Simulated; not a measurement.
Values are calculated unless marked as measured or tabulated.
Kinetic energies: the exact non-interacting value of the Kohn-Sham orbitals and orbital-free approximations, as 100 (|E| - |E exact|)/|E exact|, negative where the magnitude is too small. Species: Si4+ [Ne]; Cu+ [Ar] 3d10; Ac+ [Rn] 7s2; Tc [Kr] 4d5 5s2; Bi [Hg] 6p3. Code: a radial shooting solver on a logarithmic mesh with Libxc functionals. Model: non-relativistic Kohn-Sham, PBE, spin-polarised, spherical densities, point nucleus. Every spin shell is full or empty, so the densities are truly spherical. Functionals are evaluated on that one density, not self-consistently.

functional          Si4+      Cu+      Ac+       Tc       Bi
exact (hartree)  285.073  1638.82  23720.9  4204.49  20094.7
Thomas-Fermi       -7.50    -6.45    -4.45    -5.53    -4.55
von Weizsacker    -35.76   -50.06   -65.85   -56.30   -65.04
TF + vW           +56.75   +43.49   +29.71   +38.17   +30.41
TF + vW/9          -0.36    -0.90    -0.65    -0.67    -0.67
TF + vW/5          +5.35    +3.54    +2.38    +3.21    +2.44
LC94               +0.27    -0.14    +0.04    +0.08    +0.03
APBEK              +0.39    -0.05    +0.06    +0.14    +0.05
revAPBEK           +0.79    +0.19    +0.19    +0.34    +0.19
Thakkar            +0.11    -0.57    -0.79    -0.51    -0.78
Pearson            -1.66    -1.35    -0.79    -0.96    -0.82
PG1               +27.11   +18.74   +11.91   +16.04   +12.23
DePristo-Kress     +0.23    -0.22    -0.19    -0.06    -0.19

Cost: 5 timed runs behind this took 0.11 to 0.35 s of wall time each (median 0.23 s), on one thread (processor not recorded).
